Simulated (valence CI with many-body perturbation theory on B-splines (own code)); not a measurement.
**Hyperfine factors and g values of Rn13+**

Computed by valence CI with perturbative core correlation (CI+MBPT): five valence electrons over a frozen Dirac-Fock core [Xe] 4f14, a basis of 7 s, 7 p, 8 d, 6 f, 4 g, 1 h functions for each j, with the one-electron correlation potential Σ1, the two-electron term Σ2, the three-electron term Σ3, Breit, model QED; selected CI, second order for the rest, scaled by the run's own slope (own B-spline code, finite nucleus).

No measured spectrum was set against this ion. As an estimate, terms of the open shell hold to 2 to 4 % of their energy, and close levels can change places. Among the levels kept, up to 920 cm⁻¹ of a level comes from second order outside the variational space, and about a tenth of that is noise between levels of different J, which matters for small intervals. Excitations out of the core, of the other parity, are not computed and may begin above about 59.4 eV (a cautious bound); beyond it only levels of the ground parity were kept, without lifetimes.

A/g_I is the dipole constant over the nuclear g factor μ/I (μ in nuclear magnetons, uniformly magnetised nucleus), B/Q the quadrupole constant per barn. Both hold the static response of the core; the bare values leave it out. Large factors of s and p1/2 electrons are usually good to 5 to 10 %; those of open d and f shells near neutrality can be off by tens of per cent, and small factors of p3/2, d and f electrons come from cancelling terms and can be off by a factor of two or in sign, in half-filled shells by more. B is blank for J = 1/2, where it vanishes, and for nearly pure S terms. Energies count from the lowest level.

Levels are named by their leading jj configuration (3d3/2^4 stands for four electrons in 3d with j = 3/2), which in mixed levels can hold well under half, so a name can repeat and another be missing. Letters in brackets count levels of one name in rising energy.

```
                       Level  E (cm⁻¹)      g  A/g_I (MHz)  A/g_I bare  B/Q (MHz/b)  B/Q bare
       (5d3/2^4 5d5/2) J=5/2         0  1.549         -756        1570         3100      2610
 (5d3/2^3 5d5/2^2) J=5/2 [a]     29176  1.257          722        1600         2860      2490
 (5d3/2^3 5d5/2^2) J=7/2 [a]     46283  1.154         2180        2790         5710      5090
 (5d3/2^3 5d5/2^2) J=3/2 [a]     47937  1.240         2220        3390         4510      4020
    (5d3/2^3 5d5/2^2) J=11/2     50020  1.142         2840        3550         -501      -601
     (5d3/2^3 5d5/2^2) J=9/2     54400  1.154         2470        3160         5180      4590
 (5d3/2^3 5d5/2^2) J=5/2 [b]     56403  1.137         2550        3170          748       730
     (5d3/2^3 5d5/2^2) J=1/2     59307  1.792        -4260       -1400                       
 (5d3/2^3 5d5/2^2) J=7/2 [b]     65632  1.109         3200        3800        -5170     -4600
 (5d3/2^2 5d5/2^3) J=5/2 [a]     75717  1.233          894        1660          156       106
 (5d3/2^3 5d5/2^2) J=3/2 [b]     81214  0.785         6720        6220        -4800     -4290
 (5d3/2^2 5d5/2^3) J=7/2 [a]     83689  1.218         1600        2470        -1080      -974
    (5d3/2^2 5d5/2^3) J=11/2     86370  1.072         3210        3580          180       160
 (5d3/2^2 5d5/2^3) J=9/2 [a]     89038  1.149         2420        3060         -985      -887
 (5d3/2^2 5d5/2^3) J=1/2 [a]     90665  0.649         9340        8650                       
 (5d3/2^2 5d5/2^3) J=3/2 [a]     94435  1.201         2110        3000          225       174
    (5d3/2^2 5d5/2^3) J=13/2     94663  1.076         3370        3800        -8.46     -3.46
 (5d3/2^2 5d5/2^3) J=5/2 [b]     96718  1.013         3930        4110        -1170      -992
 (5d3/2^2 5d5/2^3) J=9/2 [b]    105720  1.111         2900        3430          420       388
 (5d3/2^2 5d5/2^3) J=7/2 [b]    107770  0.993         4440        4630         -259      -193
 (5d3/2^2 5d5/2^3) J=5/2 [c]    109290  1.040         3680        3960         1120       954
 (5d3/2^2 5d5/2^3) J=3/2 [b]    113600  0.825         6200        5800          537       513
 (5d3/2^2 5d5/2^3) J=1/2 [b]    118330  1.847        -4730       -1620                       
 (5d3/2^2 5d5/2^3) J=7/2 [c]    118860  1.057         3760        4180          651       565
   (5d3/2 5d5/2^4) J=5/2 [a]    128050  1.241          892        1720        -2740     -2420
 (5d3/2^2 5d5/2^3) J=9/2 [c]    129220  1.105         2970        3480         3330      3080
   (5d3/2 5d5/2^4) J=7/2 [a]    139660  1.195         1850        2630        -7190     -6440
      (5d3/2 5d5/2^4) J=11/2    144000  1.070         3310        3700          319       450
   (5d3/2 5d5/2^4) J=3/2 [a]    144480  0.917         4220        3850        -4660     -4170
 (5d3/2^2 5d5/2^3) J=5/2 [d]    149820  1.136         2340        2890         3100      2860
 (5d3/2^2 5d5/2^3) J=3/2 [c]    151180  1.210         2080        3030        -2870     -2570
       (5d3/2 5d5/2^4) J=9/2    154270  1.113         2780        3280        -7930     -7110
   (5d3/2 5d5/2^4) J=5/2 [b]    159980  1.112         2700        3180        -90.4     -66.9
   (5d3/2 5d5/2^4) J=7/2 [b]    163230  0.982         4210        4270         7340      6560
       (5d3/2 5d5/2^4) J=1/2    176480  1.045         74.6        -578                       
   (5d3/2 5d5/2^4) J=3/2 [b]    196620  0.880         6210        6140         7070      6360
             (5d5/2^5) J=5/2    200340  1.161         2000        2600        -7120     -6340
          (5d3/2^4 6s) J=1/2    468300  2.497       171000      161000                       
(5d3/2^3 5d5/2 6s) J=3/2 [a]    496930  1.779        51600       49200         2130      1860
    (5d3/2^3 5d5/2 6s) J=1/2    508290  1.084       -45200      -41600
```

Run time: the calculation behind this took 27 min of wall time on one thread of Intel Xeon at 2.3 GHz. The host was shared, so the time is rough.
